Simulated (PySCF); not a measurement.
Species: C₈H₁₀FP.
Cartesian coordinates in Å at the GFN2-xTB level; atoms count from 1:
```
atom  x, y, z in Å
C1    -2.3364    1.0069   -0.8365
P2    -1.5301    0.4604    0.7376
C3    -2.0123   -1.3277    0.6395
C4     0.2093    0.2864    0.1718
C5     0.7444    0.7879   -1.0083
C6     2.0943    0.6558   -1.2881
C7     2.9420    0.0292   -0.3914
C8     2.4402   -0.4626    0.8026
C9     1.0940   -0.3140    1.0615
F10    0.5975   -0.7720    2.2338
H11   -2.0556    2.0345   -1.0577
H12   -2.0802    0.3584   -1.6734
H13   -3.4136    0.9786   -0.6787
H14   -3.0895   -1.3946    0.7837
H15   -1.7463   -1.7564   -0.3264
H16   -1.5227   -1.8817    1.4357
H17    0.1057    1.2877   -1.7198
H18    2.4852    1.0498   -2.2145
H19    3.9938   -0.0698   -0.6125
H20    3.0751   -0.9460    1.5284
```

NICS = −σ at a ghost point: NICS(0) at the centroid of the ring atoms, NICS(1) 1 Å to either side along the normal of their mean plane, zz for the tensor component along that normal. Level: GIAO PBE0/pcSseg-1 (PySCF, non-relativistic, gas phase) on the GFN2-xTB geometry, one conformer.

Ring bond lengths (Å), with Mayer bond orders in brackets: C4–C5 1.389 (1.40), C5–C6 1.385 (1.45), C6–C7 1.384 (1.44), C7–C8 1.385 (1.41), C8–C9 1.379 (1.47), C9–C4 1.391 (1.33).

Q: Give the NICS values of each ring in ppm.

A: 
```tsv
ring	type	NICS(0)	NICS(1), two faces	NICS(1)zz, two faces	rms pucker (Å)	centre to ring atoms, mean (Å)
C4–C5–C6–C7–C8–C9	6-membered carbocycle; formal bonds all aromatic	-9.9	-11.4 / -11.4	-27.8 / -27.0	0.01	1.39
```

Q: What can be read from them?

A: 
- C4–C5–C6–C7–C8–C9: mean NICS(1)zz -27.4 ppm, shielded. The ring is flat and has no four-coordinate atom; by the NICS criterion it is aromatic.

Q: And the bond-length index? HOMA = 1 − mean of α(R − Ropt)² over the ring bonds, with Krygowski's 1993 parameters (CC: Ropt 1.388 Å, α 257.7 Å⁻²).

A: 
- C4–C5–C6–C7–C8–C9: HOMA 0.99 = 1 − EN − GEO, with mean bond length 1.386 Å, EN = α(Ropt − mean)² = 0.001 and GEO = α × variance = 0.004. The geometric and the magnetic index point the same way.

Q: What is the mean of the two in-plane components of NICS at the second NICS(1) probe listed for ring C4–C5–C6–C7–C8–C9, 1 Å off the ring?

A: The isotropic value is a third of the trace: (3 × -11.4 − (-27.0))/2 = -3.6 ppm.

Q: How shielded are the nuclei of the rings and their hydrogens (means over atoms taken as equivalent)?

A: 
```
atoms                  environment  σ isotropic (ppm)  principal values of the symmetric part, first atom (ppm)
   C4  substituted aromatic carbon               47.2                                        -15.2, -8.5, 165.4
   C5           aromatic CH carbon               53.4                                        -52.9, 38.3, 174.6
   C6           aromatic CH carbon               57.6                                        -51.2, 45.3, 178.6
   C7           aromatic CH carbon               52.5                                        -54.3, 36.8, 174.9
   C8           aromatic CH carbon               67.0                                        -18.5, 51.7, 168.0
   C9          aromatic C–F carbon               13.5                                         -78.1, 39.3, 79.3
  H17            aromatic hydrogen              24.31                                          19.2, 23.0, 30.8
  H18            aromatic hydrogen              24.31                                          20.6, 25.0, 27.3
  H19            aromatic hydrogen              24.17                                          20.6, 25.2, 26.6
  H20            aromatic hydrogen              24.44                                          20.6, 25.0, 27.8
```

Run time: the PBE0/pcSseg-1 NMR shielding run behind this (20 atoms in its input) needed 38 s of wall time on one thread of Arm Neoverse V2, with a peak memory of 1.1 GiB. The machine was shared, so the time is rough.
